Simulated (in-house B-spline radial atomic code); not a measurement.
Ionisation energies with and without relativity, with size and susceptibility from the Dirac run. Dirac energy differences include first-order Breit, QED and recoil terms. NIST's values go from ground level to ground level; the uncertainty of those that are theory runs from under 0.1 % in few-electron ions to several per cent in heavy many-electron ones. Computed with an all-electron radial atomic-structure program (B-spline basis): non-relativistic Hartree-Fock and Dirac-Hartree-Fock, averages of the configuration (point nuclei without relativity, finite nuclei with it).

```json
{"ion": "C3+", "configuration": "[He] 2s1", "configuration after": "1s2", "ionisation non-relativistic (eV)": "64.35", "ionisation Dirac Breit and QED (eV)": "64.37", "tabulated value (eV)": "64.49352", "tabulated kind": "measured", "radius at density 0.001 (bohr)": "2.45", "diamagnetic susceptibility (10⁻⁶ cm³/mol)": "-1.6652"}
{"ion": "Ge3+", "configuration": "[Ar] 3d10 4s1", "configuration after": "[Ar] 3d10", "ionisation non-relativistic (eV)": "43.98", "ionisation Dirac Breit and QED (eV)": "44.60", "tabulated value (eV)": "45.7155", "tabulated kind": "measured", "radius at density 0.001 (bohr)": "3.074", "diamagnetic susceptibility (10⁻⁶ cm³/mol)": "-11.618"}
{"ion": "As3+", "configuration": "[Ar] 3d10 4s2", "configuration after": "[Ar] 3d10 4s1", "ionisation non-relativistic (eV)": "47.17", "ionisation Dirac Breit and QED (eV)": "47.84", "tabulated value (eV)": "50.15", "tabulated kind": "measured", "radius at density 0.001 (bohr)": "3.19", "diamagnetic susceptibility (10⁻⁶ cm³/mol)": "-13.07"}
{"ion": "Cs3+", "configuration": "[Kr] 4d10 5s2 5p4", "configuration after": "[Kr] 4d10 5s2 5p3", "ionisation non-relativistic (eV)": "43.91", "ionisation Dirac Breit and QED (eV)": "44.23", "tabulated value (eV)": "43", "tabulated kind": "tabulated theory", "radius at density 0.001 (bohr)": "3.624", "diamagnetic susceptibility (10⁻⁶ cm³/mol)": "-29.937"}
{"ion": "Eu3+", "configuration": "[Xe] 4f6", "configuration after": "[Xe] 4f5", "ionisation non-relativistic (eV)": "43.70", "ionisation Dirac Breit and QED (eV)": "39.12", "tabulated value (eV)": "42.94", "tabulated kind": "semi-empirical", "radius at density 0.001 (bohr)": "3.275", "diamagnetic susceptibility (10⁻⁶ cm³/mol)": "-28.241"}
{"ion": "Er3+", "configuration": "[Xe] 4f11", "configuration after": "[Xe] 4f10", "ionisation non-relativistic (eV)": "46.86", "ionisation Dirac Breit and QED (eV)": "41.27", "tabulated value (eV)": "42.42", "tabulated kind": "semi-empirical", "radius at density 0.001 (bohr)": "3.118", "diamagnetic susceptibility (10⁻⁶ cm³/mol)": "-26.137"}
{"ion": "Yb3+", "configuration": "[Xe] 4f13", "configuration after": "[Xe] 4f12", "ionisation non-relativistic (eV)": "47.78", "ionisation Dirac Breit and QED (eV)": "41.74", "tabulated value (eV)": "43.61", "tabulated kind": "semi-empirical", "radius at density 0.001 (bohr)": "3.063", "diamagnetic susceptibility (10⁻⁶ cm³/mol)": "-25.371"}
{"ion": "Os3+", "configuration": "[Xe] 4f14 5d5", "configuration after": "[Xe] 4f14 5d4", "ionisation non-relativistic (eV)": "41.29", "ionisation Dirac Breit and QED (eV)": "40.04", "tabulated value (eV)": "41", "tabulated kind": "tabulated theory", "radius at density 0.001 (bohr)": "3.381", "diamagnetic susceptibility (10⁻⁶ cm³/mol)": "-29.189"}
{"ion": "Po3+", "configuration": "[Xe] 4f14 5d10 6s2 6p1", "configuration after": "[Xe] 4f14 5d10 6s2", "ionisation non-relativistic (eV)": "33.46", "ionisation Dirac Breit and QED (eV)": "34.32", "tabulated value (eV)": "36", "tabulated kind": "tabulated theory", "radius at density 0.001 (bohr)": "3.715", "diamagnetic susceptibility (10⁻⁶ cm³/mol)": "-35.267"}
{"ion": "Pa3+", "configuration": "[Rn] 5f2", "configuration after": "[Rn] 5f1", "ionisation non-relativistic (eV)": "34.83", "ionisation Dirac Breit and QED (eV)": "28.19", "tabulated value (eV)": "30.9", "tabulated kind": "semi-empirical", "radius at density 0.001 (bohr)": "3.645", "diamagnetic susceptibility (10⁻⁶ cm³/mol)": "-41.486"}
{"ion": "Pu3+", "configuration": "[Rn] 5f5", "configuration after": "[Rn] 5f4", "ionisation non-relativistic (eV)": "40.07", "ionisation Dirac Breit and QED (eV)": "32.50", "tabulated value (eV)": "35", "tabulated kind": "semi-empirical", "radius at density 0.001 (bohr)": "3.52", "diamagnetic susceptibility (10⁻⁶ cm³/mol)": "-40.538"}
{"ion": "No3+", "configuration": "[Rn] 5f13", "configuration after": "[Rn] 5f12", "ionisation non-relativistic (eV)": "52.57", "ionisation Dirac Breit and QED (eV)": "41.73", "tabulated value (eV)": "41.5", "tabulated kind": "semi-empirical", "radius at density 0.001 (bohr)": "3.237", "diamagnetic susceptibility (10⁻⁶ cm³/mol)": "-36.98"}
```

Timing: 48 timed runs behind this took 0.01 to 2.2 s of wall time each (median 0.21 s), on one thread (processor not recorded).
